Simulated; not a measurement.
Problem. Charge is removed step by step from the 5f7/2 level of the mendelevium ion Md2+, starting from [Rn] 5f(5/2: 6, 7/2: 7). Level of theory: Dirac Kohn-Sham, LDA (Slater exchange, Perdew-Wang correlation), spin-unpolarised, spherical densities, finite nucleus; Fermi nuclear charge, rms radius 5.89 fm (estimated from 0.836 A^(1/3) + 0.57 fm) (a radial shooting solver on a logarithmic mesh with Libxc functionals). At the starting occupation the eigenvalue is -19.393 eV. Estimate the energy to remove one whole electron from this level, the eigenvalue at the end, and how far E(n) bends from a straight line.

Solution. Delta-SCF 26.862 eV; final eigenvalue -34.622 eV; the deviation from the straight line is -1.905 eV at 0.5 electron removed, the largest on the grid computed. Slater's transition state (half an electron removed) gives 26.789 eV. Integrating minus the eigenvalue over the occupation (Janak's theorem) gives 26.862 eV. The mean slope of the eigenvalue, de/dn, is 15.2 eV per electron. Ionisation energy of Md2+ in the NIST Atomic Spectra Database: 24.3 eV (semi-empirical).

Beside tabulated values, note that spin-unpolarised runs miss the spin-polarisation part of the exchange energy of open shells.

Cost: 9 timed runs behind this needed 0.25 to 0.26 s of wall time each (median 0.25 s), on one thread (processor not recorded).
